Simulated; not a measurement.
Stretching the Si1–Br3 bond in BrHSi (SMILES [SiH]Br) (multiplicity 1 held, fragments rigid). Energies count from the point at 2.267 Å.
Geometry at that point (charge 0, multiplicity 1):
```xyz
3

Si    -0.89670    -0.76105     1.06218
H     -1.89252    -1.22929     0.00777
Br     0.41275     0.33954    -0.42510
```

| level | energy at R = 7.253 Å (kcal/mol) | cost |
|---|---|---|
| R-HF/def2-TZVPP | 132.13 | - |
| U-HF/def2-TZVPP | 63.74 | - |
| R-PBE/def2-TZVPP | 93.83 | ×1 |
| R-r2SCAN/def2-TZVPP | 102.46 | ×4 |
| U-B3LYP/def2-TZVPP | 84.41 | - |
| R-wB97X-V/def2-TZVPP | 134.77 | ×1 |
| R-MP2/def2-TZVPP | 119.25 | - |
| U-MP2/def2-TZVPP | 87.80 | - |
| R-SCS-MP2/def2-TZVPP | 113.60 | - |
| U-SCS-MP2/def2-TZVPP | 84.34 | - |
| U-CCSD/def2-TZVPP | 84.35 | - |
| R-CCSD(T)/def2-TZVPP | -65.76 | ×3 |
| FIC-MRCISD on CASSCF(6,4)/def2-TZVPP | 84.88 | - |
| FIC-MRCISD+Q on CASSCF(6,4)/def2-TZVPP | 86.24 | - |

The rows run from -65.76 (R-CCSD(T)/def2-TZVPP) to 134.77 kcal/mol (R-wB97X-V/def2-TZVPP). In def2-TZVPP the value moves R-HF 132.13, R-MP2 119.25, R-CCSD(T) -65.76, a shift of -197.89 from R-HF to R-CCSD(T). The negative R-CCSD(T) value is a failure of the method, not the bond's true energy: on a closed-shell reference the perturbative triples grow far too large as the bond breaks, and the curve turns over. The 3 R-functionals in def2-TZVPP without D3 or D4 span 40.94, from R-PBE to R-wB97X-V.

R- and RO- levels are restricted; in cc, def2 and unpolarised 6-31G sets they are followed outwards from rest. U- levels take the lowest unrestricted solution at each point, which mixes spins at long bonds. Active spaces are followed from a long bond inwards. Curves can end on different states.

Frozen-core correlation. Filled d and f shells under p-block atoms count as core.

Doubts at one or more of the structures used: a restricted determinant that unrestricted orbitals would lower (R-HF/def2-TZVPP, R-PBE/def2-TZVPP, R-r2SCAN/def2-TZVPP, R-wB97X-V/def2-TZVPP, R-MP2/def2-TZVPP, R-SCS-MP2/def2-TZVPP, R-CCSD(T)/def2-TZVPP); a spin-contaminated determinant (U-HF/def2-TZVPP, U-B3LYP/def2-TZVPP, U-MP2/def2-TZVPP, U-SCS-MP2/def2-TZVPP, U-CCSD/def2-TZVPP); T1 above 0.05 (U-CCSD/def2-TZVPP, R-CCSD(T)/def2-TZVPP); other coupled-cluster roots lie near (R-CCSD(T)/def2-TZVPP); active orbitals that take no part (FIC-MRCISD on CASSCF(6,4)/def2-TZVPP, FIC-MRCISD+Q on CASSCF(6,4)/def2-TZVPP).

Programs: an electronic-structure code (Gaussian basis) for Hartree–Fock, density functionals and correlated methods.

Costs are rough ratios of core time to R-PBE/def2-TZVPP (about 6 s over the structures, on one shared machine); a dash marks a level with no comparable run of its own.

The program is an electronic-structure code.
